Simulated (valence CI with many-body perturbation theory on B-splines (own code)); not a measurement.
**Energy levels of Md XXIX**

Method: valence CI with perturbative core correlation (CI+MBPT): five valence electrons over a frozen Dirac-Fock core [Xe] 4f14, a basis of 7 s, 7 p, 8 d, 6 f, 4 g, 1 h functions for each j, with the one-electron correlation potential Σ1 (screened to all orders), the two-electron term Σ2, the three-electron term Σ3, Breit, model QED; selected single and double excitations, second order for the rest, scaled by the run's own slope (own B-spline code, finite nucleus).

The last digits are not significant, and no measured levels were compared; by estimate large intervals hold to a few tenths of a per cent, small ones and those within an open d or f shell to about a per cent. Among the levels kept, up to 410 cm⁻¹ of a level comes from second order outside the variational space, and about a tenth of that is noise between levels of different J, which matters for small intervals. Excitations out of the core, of the other parity, are not computed and may begin above about 100 eV (a cautious bound); beyond it only levels of the ground parity were kept, without lifetimes.

Levels 1 to 45 of 46, with energies above the lowest level, (5d3/2^4 5d5/2) J=5/2. "Leading %" is the weight of the configuration and term that name the level; weights of strongly mixed levels are sums over their largest components and can fall short. In the jj column 3d3/2^4 stands for four electrons in 3d with j = 3/2.

| No. | Configuration | Term | J | E (eV) | Leading % | Second component | Leading jj |
| --- | --- | --- | --- | --- | --- | --- | --- |
| 1 | 5d5 | 2D | 5/2 | 0.00 | 25 | 24 % 5d5 4P | 5d3/2^4 5d5/2 (97 %) |
| 2 | 5d5 | 6S | 5/2 | 16.21 | 34 | 22 % 5d5 2F | 5d3/2^3 5d5/2^2 (95 %) |
| 3 | 5d5 | 4G | 7/2 | 19.31 | 31 | 24 % 5d5 2F | 5d3/2^3 5d5/2^2 (99 %) |
| 4 | 5d5 | 4D | 3/2 | 19.70 | 39 | 27 % 5d5 4P | 5d3/2^3 5d5/2^2 (99 %) |
| 5 | 5d5 | 2H | 11/2 | 20.09 | 44 | 31 % 5d5 4G | 5d3/2^3 5d5/2^2 (99 %) |
| 6 | 5d5 | 2G | 9/2 | 21.18 | 33 | 26 % 5d5 4G | 5d3/2^3 5d5/2^2 (98 %) |
| 7 | 5d5 | 2D | 5/2 | 22.01 | 35 | 25 % 5d5 4D | 5d3/2^3 5d5/2^2 (96 %) |
| 8 | 5d5 | 4P | 1/2 | 22.86 | 38 | 32 % 5d5 2S | 5d3/2^3 5d5/2^2 (94 %) |
| 9 | 5d5 | 2F | 7/2 | 23.15 | 40 | 35 % 5d5 2G | 5d3/2^3 5d5/2^2 (98 %) |
| 10 | 5d5 | 2D | 3/2 | 27.52 | 62 | 20 % 5d5 4F | 5d3/2^3 5d5/2^2 (93 %) |
| 11 | 5d5 | 6S | 5/2 | 35.31 | 36 | 26 % 5d5 2D | 5d3/2^2 5d5/2^3 (94 %) |
| 12 | 5d5 | 4D | 7/2 | 37.60 | 52 | 42 % 5d5 4G | 5d3/2^2 5d5/2^3 (99 %) |
| 13 | 5d5 | 4G | 11/2 | 38.12 | 50 | 49 % 5d5 2I | 5d3/2^2 5d5/2^3 (99 %) |
| 14 | 5d5 | 4G | 9/2 | 38.45 | 63 | 35 % 5d5 2G | 5d3/2^2 5d5/2^3 (98 %) |
| 15 | 5d5 | 4D | 1/2 | 39.24 | 78 | 18 % 5d5 2S | 5d3/2^2 5d5/2^3 (98 %) |
| 16 | 5d5 | 2I | 13/2 | 39.78 | 100 |  | 5d3/2^2 5d5/2^3 (100 %) |
| 17 | 5d5 | 4P | 3/2 | 39.92 | 53 | 35 % 5d5 4F | 5d3/2^2 5d5/2^3 (98 %) |
| 18 | 5d5 | 2F | 5/2 | 40.12 | 42 | 32 % 5d5 4D | 5d3/2^2 5d5/2^3 (98 %) |
| 19 | 5d5 | 2H | 9/2 | 41.85 | 52 | 48 % 5d5 4F | 5d3/2^2 5d5/2^3 (99 %) |
| 20 | 5d5 | 2G | 7/2 | 42.27 | 61 | 35 % 5d5 2F | 5d3/2^2 5d5/2^3 (99 %) |
| 21 | 5d5 | 4F | 5/2 | 42.57 | 65 | 26 % 5d5 2D | 5d3/2^2 5d5/2^3 (98 %) |
| 22 | 5d5 | 2D | 3/2 | 42.71 | 83 | 14 % 5d5 4D | 5d3/2^2 5d5/2^3 (93 %) |
| 23 | 5d5 | 4P | 1/2 | 44.20 | 46 | 41 % 5d5 2P | 5d3/2^2 5d5/2^3 (90 %) |
| 24 | 5d5 | 2G | 7/2 | 44.52 | 48 | 32 % 5d5 2F | 5d3/2^2 5d5/2^3 (97 %) |
| 25 | 5d5 | 2G | 9/2 | 46.65 | 80 | 11 % 5d5 2H | 5d3/2^2 5d5/2^3 (98 %) |
| 26 | 5d5 | 2P | 3/2 | 50.04 | 74 | 23 % 5d5 2D | 5d3/2^2 5d5/2^3 (98 %) |
| 27 | 5d5 | 2D | 5/2 | 51.21 | 80 | 9 % 5d5 4D | 5d3/2^2 5d5/2^3 (95 %) |
| 28 | 5d5 | 4P | 5/2 | 57.27 | 34 | 27 % 5d5 2F | 5d3/2 5d5/2^4 (96 %) |
| 29 | 5d5 | 2F | 7/2 | 59.67 | 29 | 27 % 5d5 4F | 5d3/2 5d5/2^4 (99 %) |
| 30 | 5d5 | 4D | 3/2 | 60.27 | 31 | 29 % 5d5 2D | 5d3/2 5d5/2^4 (98 %) |
| 31 | 5d5 | 2H | 11/2 | 60.49 | 55 | 26 % 5d5 2I | 5d3/2 5d5/2^4 (99 %) |
| 32 | 5d5 | 2G | 9/2 | 61.93 | 51 | 19 % 5d5 4F | 5d3/2 5d5/2^4 (98 %) |
| 33 | 5d5 | 2D | 5/2 | 63.03 | 59 | 23 % 5d5 2F | 5d3/2 5d5/2^4 (95 %) |
| 34 | 5d5 | 2G | 7/2 | 63.79 | 51 | 36 % 5d5 2F | 5d3/2 5d5/2^4 (98 %) |
| 35 | 5d5 | 2P | 1/2 | 65.32 | 46 | 37 % 5d5 2S | 5d3/2 5d5/2^4 (94 %) |
| 36 | 5d5 | 2D | 3/2 | 69.64 | 74 | 16 % 5d5 2P | 5d3/2 5d5/2^4 (96 %) |
| 37 | 5d5 | 2D | 5/2 | 81.37 | 38 | 24 % 5d5 2F | 5d5/2^5 (97 %) |
| 38 | 5d4 6s | 4P | 1/2 | 176.05 | 44 | 18 % 5d4 6s 6D | 5d3/2^4 6s (98 %) |
| 39 | 5d4 6s | 6D | 3/2 | 192.98 | 49 | 36 % 5d4 6s 4P | 5d3/2^3 5d5/2 6s (98 %) |
| 40 | 5d4 6s | 4D | 1/2 | 194.63 | 33 | 33 % 5d4 6s 2P | 5d3/2^3 5d5/2 6s (98 %) |
| 41 | 5d4 6s | 4F | 9/2 | 196.79 | 30 | 23 % 5d4 6s 2G | 5d3/2^3 5d5/2 6s (98 %) |
| 42 | 5d4 6s | 6D | 5/2 | 196.87 | 32 | 18 % 5d4 6s 4D | 5d3/2^3 5d5/2 6s (94 %) |
| 43 | 5d4 6s | 4H | 7/2 | 197.07 | 19 | 19 % 5d4 6s 4F | 5d3/2^3 5d5/2 6s (98 %) |
| 44 | 5d4 6s | 4D | 3/2 | 198.30 | 35 | 19 % 5d4 6s 4F | 5d3/2^3 5d5/2 6s (96 %) |
| 45 | 5d4 6s | 2F | 7/2 | 198.43 | 27 | 16 % 5d4 6s 2G | 5d3/2^3 5d5/2 6s (96 %) |

The ionisation energy to 5d4 3P_0 of the next ion comes out as 829.34 eV (NIST: 828 ± 4 eV (theoretical)). All 46 levels together are meant to be complete up to 100.27 eV.

The run behind this took 17 min of wall time on one thread of Intel Xeon at 2.3 GHz. The host was shared with other jobs.
